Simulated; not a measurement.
Results of a calculation; reference values are marked as such.
All-electron atom: the thallium ion Tl4+ in [Xe] 4f14 5d7 6d2 (not the ground configuration).

Level of theory: scalar-relativistic Kohn-Sham, PBE, spin-unpolarised, spherical densities, finite nucleus; Fermi nuclear charge, rms radius 5.4759 fm (a radial shooting solver on a logarithmic mesh with Libxc functionals).

Energy parts (hartree):
total: -20233.6342
kinetic: 22775.8253
electron-nucleus: -50271.0916
Hartree: 7637.4810
exchange-correlation: -375.8489

Orbitals (lengths in bohr, moments of r in powers of bohr; <r^-3> diverges for s and p1/2):
| orbital | occ. | eigenvalue (hartree) | <r> | <r^-3> |
|---|---|---|---|---|
| 1s | 2 | -3147.428 | 0.01632 | - |
| 2s | 2 | -562.4096 | 0.06876 | - |
| 2p | 6 | -484.2440 | 0.06235 | 28140 |
| 3s | 2 | -136.0547 | 0.1776 | - |
| 3p | 6 | -113.5437 | 0.1793 | 6498 |
| 3d | 10 | -90.17329 | 0.1624 | 795.3 |
| 4s | 2 | -32.20197 | 0.3916 | - |
| 4p | 6 | -24.81819 | 0.4175 | 1587 |
| 4d | 10 | -16.14848 | 0.4396 | 171.2 |
| 4f | 14 | -6.55282 | 0.4664 | 34.26 |
| 5s | 2 | -7.11829 | 0.8694 | - |
| 5p | 6 | -5.06399 | 0.9862 | 298.1 |
| 5d | 7 | -2.69718 | 1.238 | 22.76 |
| 6d | 2 | -0.97741 | 3.092 | 3.803 |

The highest occupied level is 6d at -26.597 eV. The density falls to 0.001 e/bohr^3 at r = 4.49 bohr. Summed over all electrons, <r^2> = 49.83 bohr^2, which gives a Langevin (diamagnetic) susceptibility term of -39.5 x 10^-6 cm^3/mol. The electron density at the nucleus is 2.719e+06 e/bohr^3 (large components only).

The run behind this needed 0.2 s of wall time on one thread (processor not recorded).
